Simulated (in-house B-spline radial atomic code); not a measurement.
The outermost shell (largest non-relativistic mean radius) with and without relativity; Dirac values are averaged over j. Computed with a radial B-spline atomic code at the basis-set limit: non-relativistic Hartree-Fock and Dirac-Hartree-Fock, averages of the configuration (point nuclei without relativity, finite nuclei with it).

For ions that NIST doesn't list, the configuration is carried over from the isoelectronic series.

```json
{"ion": "F5+", "configuration": "[He] 2s2", "outermost shell": "2s", "radius non-relativistic (bohr)": "0.80846", "radius Dirac (bohr)": "0.80744", "radius change (%)": "-0.12658", "level non-relativistic (eV)": "-154.165", "level Dirac (eV)": "-154.34", "spin-orbit splitting (eV)": "-"}
{"ion": "Fm5+", "configuration": "[Rn] 5f9", "outermost shell": "6p", "radius non-relativistic (bohr)": "1.5557", "radius Dirac (bohr)": "1.455", "radius change (%)": "-6.4713", "level non-relativistic (eV)": "-85.187", "level Dirac (eV)": "-91.849", "spin-orbit splitting (eV)": "19.462"}
{"ion": "Lr5+", "configuration": "[Rn] 5f12", "outermost shell": "6p", "radius non-relativistic (bohr)": "1.5016", "radius Dirac (bohr)": "1.3917", "radius change (%)": "-7.3206", "level non-relativistic (eV)": "-88.244", "level Dirac (eV)": "-96.47", "spin-orbit splitting (eV)": "23.31"}
{"ion": "Cn5+", "configuration": "[Rn] 5f14 6d5 7s2", "outermost shell": "7s", "radius non-relativistic (bohr)": "2.4167", "radius Dirac (bohr)": "1.9974", "radius change (%)": "-17.353", "level non-relativistic (eV)": "-53.482", "level Dirac (eV)": "-66.077", "spin-orbit splitting (eV)": "-"}
```

Timing: 8 timed runs behind this took 0.02 to 2.1 s of wall time each (median 0.23 s), on one thread (processor not recorded).
